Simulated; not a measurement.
PBE against PBE0 for C3H9OSi (SMILES [CH2][Si](C)(C)O), multiplicity 2. Each level is taken at its own relaxed geometries (where no basis is named, def2-TZVP; DFT functionals carry a dispersion term only where D3 is named).

The structure compared is the lowest at PBE0 among those that both levels reach and that pass the checks made (modes over 15 cm⁻¹, clear bonding, no singlet with degenerate open orbitals and, where defined, T1 under 0.022 for singlets or 0.03 for open shells and <S²> within 0.1 of the pure value). Its geometry at PBE0:

```xyz
14

C      0.5897     1.6420    -0.6815
Si    -0.0330     0.1628     0.2377
C     -1.4363    -0.6004    -0.7330
C      1.3250    -1.0767     0.5430
O     -0.5286     0.6103     1.7572
H      1.2832     2.3542    -0.2407
H      0.3225     1.8648    -1.7111
H     -2.2551     0.1093    -0.8803
H     -1.8381    -1.4738    -0.2131
H     -1.0969    -0.9235    -1.7215
H      0.9481    -1.9141     1.1365
H      2.1511    -0.6188     1.0919
H      1.7185    -1.4732    -0.3961
H     -1.1500     1.3372     1.8112
```
Charge 0, spin multiplicity 2.

```json
[
 {"quantity": "mean C–H bond (Å)", "PBE": "1.099", "PBE0": "1.092", "PBE − PBE0": "+0.007"},
 {"quantity": "mean C–Si bond (Å)", "PBE": "1.871", "PBE0": "1.861", "PBE − PBE0": "+0.010"},
 {"quantity": "mean O–H bond (Å)", "PBE": "0.969", "PBE0": "0.958", "PBE − PBE0": "+0.012"},
 {"quantity": "mean O–Si bond (Å)", "PBE": "1.680", "PBE0": "1.660", "PBE − PBE0": "+0.020"},
 {"quantity": "highest mode (cm⁻¹)", "PBE": "3760", "PBE0": "3925", "PBE − PBE0": "-165"},
 {"quantity": "harmonic zero-point energy (kcal/mol)", "PBE": "67.68", "PBE0": "69.69", "PBE − PBE0": "-2.01"}
]
```

The ab initio and DFT runs are unrestricted. Only some starts were tried; other isomers or loose complexes may lie lower. Modes are matched by rank, not by symmetry. 

PBE0 is itself an approximate functional, so these are differences between two approximations. Differences are taken before rounding.
Like structures have the same bonds, angles within 12° and torsions within 30°; open shells and d-metal species must also agree within 0.045 Å and 12 % in the top mode, and such a diatomic may not be both longer by over 0.015 Å and stiffer by over 3 % at one level, to screen out the grossest mismatches of electronic state.
Bonds are judged by distance (1.2 times the sum of covalent radii, 1.32 for bridging hydrogen, 1.5 where pieces are held stiffly; atoms across a flat four-ring of two O, N, S or halogen bridges, and doubly bridged s-block atoms, are not joined).
